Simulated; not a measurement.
Initial-state core-level shifts of neutral neptunium when its valence configuration changes from [Rn] 5f4 6d1 7s2. Calculated with a radial shooting solver on a logarithmic mesh with Libxc functionals: Dirac Kohn-Sham, PBE, spin-unpolarised, spherical densities, point nucleus; open shells are shared between the two j in proportion to 2j + 1. Shifts are changes of the shell-averaged eigenvalues in eV (positive: less bound).

[
 {"valence": "5f5 7s2", "2s": "+3.932", "5s": "+4.128", "6s": "+2.700", "6p": "+2.102"},
 {"valence": "5f4 6d2 7s1", "2s": "+0.775", "5s": "+0.764", "6s": "+0.837", "6p": "+0.760"},
 {"valence": "5f4 6d1 7s1.5 7p0.5", "2s": "-0.707", "5s": "-0.705", "6s": "-0.720", "6p": "-0.714"},
 {"valence": "5f2 6d1 7s2 7p2", "2s": "-15.327", "5s": "-15.578", "6s": "-11.270", "6p": "-9.452"},
 {"valence": "5f3 6d2 7s1 7p1", "2s": "-5.973", "5s": "-6.165", "6s": "-4.264", "6p": "-3.549"},
 {"valence": "5f4 6d1 7s1 7p1", "2s": "-1.377", "5s": "-1.374", "6s": "-1.403", "6p": "-1.388"},
 {"valence": "5f3.5 6d2.5 7s1", "2s": "-1.317", "5s": "-1.430", "6s": "-0.476", "6p": "-0.225"},
 {"valence": "5f3 6d2 7s2", "2s": "-4.584", "5s": "-4.776", "6s": "-2.869", "6p": "-2.169"},
 {"valence": "5f5 6d1 7s1", "2s": "+4.340", "5s": "+4.527", "6s": "+3.220", "6p": "+2.580"}
]

Time and hardware: 10 timed runs behind this needed 0.31 to 0.6 s of wall time each (median 0.32 s), on one thread (processor not recorded).
